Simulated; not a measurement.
Reaction R1 → P1 + P2, each structure at its B3LYP-D3(BJ)/def2-SVP stationary point, reached from a drawn start (curvature not checked).
R1, H7NO4Si (SMILES N.O[Si](O)(O)O) (charge 0, multiplicity 1):
```xyz
13

O      0.0667    -0.5867    -1.2066
Si    -0.8780    -0.6703     0.1195
O     -0.6423     0.7442     0.9806
O     -2.4438    -0.9182    -0.3659
O     -0.5513    -1.8679     1.2182
H      0.8580     0.0130    -1.1081
H     -0.9295     0.6931     1.9005
H     -2.6342    -0.5875    -1.2518
H     -0.9367    -2.7270     1.0104
N      1.9236     1.2701    -0.4824
H      1.2593     1.5240     0.2557
H      2.8009     1.0078    -0.0315
H      2.1073     2.1056    -1.0386
```
P1, H4O4Si (SMILES O[Si](O)(O)O) (charge 0, multiplicity 1, Z-matrix in Å and degrees):
```
Si
O 1 1.6522
H 2 0.9644 1 115.44
O 1 1.6522 2 106.28 3 33.64
H 4 0.9644 1 115.44 2 -157.84
O 1 1.6522 2 106.28 3 157.84
H 6 0.9644 1 115.44 2 -33.64
O 1 1.6522 2 116.06 3 -84.26
H 8 0.9645 1 115.44 2 -84.26
```
P2, NH3 (SMILES N) (charge 0, multiplicity 1):
```xyz
4

N      0.0000     0.0000     0.3062
H      0.0000     0.9375    -0.1021
H      0.8119    -0.4688    -0.1020
H     -0.8119    -0.4688    -0.1020
```

P less R. No zero-point or thermal terms. One arrangement of each flexible species, with no search for the lowest. No counterpoise correction.

Correlated levels freeze the cores.

The values were computed with an electronic-structure code (Gaussian basis) for Hartree–Fock, density functionals and correlated methods. All values are computed, each at the level named.

**Question.** One of these levels gives 40.5 kJ/mol for the reaction energy. Which one is it?
A. SCS-MP2/aug-cc-pV(T+d)Z
B. B3LYP/def2-TZVPPD
C. PBE/def2-TZVPPD

**Answer.** C, PBE/def2-TZVPPD. The others give 32.7 (B3LYP/def2-TZVPPD), 36.3 (SCS-MP2/aug-cc-pV(T+d)Z)

The program is a code for electronic structure.
